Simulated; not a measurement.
Ac5+, 84 electrons, occupied as [Hg] 6p4. Calculated with a radial shooting solver on a logarithmic mesh with Libxc functionals: scalar-relativistic Kohn-Sham, r2SCAN, spin-polarised, spherical densities, finite nucleus; open shells are filled with parallel spins first (spin-orbit coupling, left out, can overturn this in heavy ions); meta-GGA in the generalised Kohn-Sham scheme; Fermi nuclear charge, rms radius 5.6697 fm.

Local quantities along the radius. ELF = 1/(1 + alpha^2) is the electron localisation function; alpha = (tau - tau_W)/tau_unif compares the Pauli kinetic energy density with that of the uniform gas (summed over spins); r v_xc is r times the local exchange-correlation potential of spin up (hartree bohr, multiplicative part alone). tau is taken from the large components.

r (bohr),ELF,alpha,r v_xc
0.0007576,1.000,0.01959,-0.1513
0.00101,1.000,0.02161,-0.1749
0.001359,0.999,0.02466,-0.2064
0.001812,0.999,0.02917,-0.2448
0.002436,0.999,0.03648,-0.2929
0.003275,0.998,0.04874,-0.3498
0.004368,0.995,0.07004,-0.4129
0.005873,0.987,0.1127,-0.4850
0.007834,0.961,0.2014,-0.5623
0.01053,0.855,0.4114,-0.6350
0.01416,0.573,0.8632,-0.5877
0.01889,0.347,1.371,-0.6087
0.02539,0.415,1.188,-0.7224
0.03387,0.658,0.7204,-0.9559
0.04553,0.738,0.5955,-1.076
0.06122,0.524,0.9533,-1.049
0.08165,0.353,1.353,-0.9875
0.1098,0.612,0.7968,-1.413
0.1464,0.682,0.6826,-1.501
0.1968,0.326,1.437,-1.264
0.2647,0.521,0.9592,-1.621
0.353,0.715,0.6306,-1.832
0.4746,0.425,1.164,-1.437
0.633,0.410,1.200,-1.434
0.851,0.663,0.7131,-1.524
1.144,0.427,1.159,-1.259
1.526,0.472,1.057,-1.300
2.052,0.713,0.6344,-1.198
2.736,0.480,1.040,-0.7386
3.679,0.038,5.021,-0.003736
4.946,0.000,66.88,-0.05279

On this mesh the ELF has minima near r = 0.022, 0.082, 0.23, 0.55, 1.3 bohr, which separate the shells, and maxima near 0.046 (0.74), 0.13 (0.70), 0.35 (0.72), 0.85 (0.66), 2.1 (0.71).

The calculation behind this took 0.29 s (wall time) on one thread (processor not recorded).
